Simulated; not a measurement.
Results of a calculation; reference values are marked as such.
Lu I, configuration [Xe] 4f14 5d1 6s1 6p1 (not the ground configuration). Level of theory: scalar-relativistic Kohn-Sham, SCAN, spin-polarised, spherical densities, finite nucleus; open shells are filled with parallel spins first (spin-orbit coupling, left out, can overturn this in heavy ions); meta-GGA in the generalised Kohn-Sham scheme; Fermi nuclear charge, rms radius 5.37 fm (a radial shooting solver on a logarithmic mesh with Libxc functionals).

X-ray form factor f0, the Fourier transform of the density (f0(0) = 71):

sin(theta)/lambda (1/angstrom)  f0 (electrons)
0.05                                    69.627
0.1                                     66.684
0.15                                    63.424
0.2                                     60.062
0.25                                    56.622
0.3                                     53.198
0.4                                     46.803
0.5                                     41.306
0.6                                     36.668
0.8                                     29.323
1                                       23.961
1.25                                    19.491
1.5                                     16.722
2                                       13.220

Run time: the calculation behind this took 0.52 s of wall time on one thread (processor not recorded).
